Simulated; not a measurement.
The niobium ion Nb4+, configuration [Kr] 5s1 (not the ground configuration).

All-electron calculation, scalar-relativistic Kohn-Sham, PBE, spin-polarised, spherical densities, finite nucleus; open shells are filled with parallel spins first (spin-orbit coupling, left out, can overturn this in heavy ions); Fermi nuclear charge, rms radius 4.324 fm. Program: a radial shooting solver on a logarithmic mesh with Libxc functionals.

Energy parts (hartree):
part                       energy
total                 -3816.21649
kinetic                3929.47533
electron-nucleus      -9124.02202
Hartree                1495.37056
exchange-correlation   -117.04036

Orbitals (lengths in bohr, moments of r in powers of bohr; <r^-3> diverges for s and p1/2; r(max) is where P^2 peaks; r(90%) holds 90 % of the orbital's charge):
orbital  occ.  eigenvalue (hartree)  r(90%)  <r^-3>   <1/r>   r(max)
1s up       1             -693.1030  0.0646       -   42.40  0.02349
1s down     1             -693.1015  0.0646       -   42.40  0.02349
2s up       1             -98.63290   0.244       -   9.526   0.1332
2s down     1             -98.63180   0.244       -   9.526   0.1332
2p up       3             -88.27844   0.224    2346   9.272   0.1065
2p down     3             -88.27735   0.224    2346   9.272   0.1065
3s up       1             -18.05677   0.655       -   3.254   0.3954
3s down     1             -18.05491   0.655       -   3.254   0.3955
3p up       3             -14.67203   0.674   384.4   3.093   0.3892
3p down     3             -14.67006   0.674   384.5   3.093   0.3892
3d up       5              -9.14312   0.693   50.63   2.858   0.3343
3d down     5              -9.14107   0.693   50.64   2.858   0.3343
4s up       1              -3.97108    1.63       -   1.204    1.021
4s down     1              -3.96304    1.63       -   1.206    1.021
4p up       3              -3.05418    1.82   58.00   1.081    1.101
4p down     3              -3.04402    1.81   58.31   1.084    1.101
5s up       1              -1.38228    3.62       -  0.5148    2.409
5s down     0              -1.33250    3.57       -  0.5224    2.390

The highest occupied level is 5s up at -37.614 eV. The density falls to 0.001 e/bohr^3 at r = 3.67 bohr. Spin moment in Bohr magnetons: 1.

Timing: the run behind this needed 0.2 s of wall time on one thread (processor not recorded).
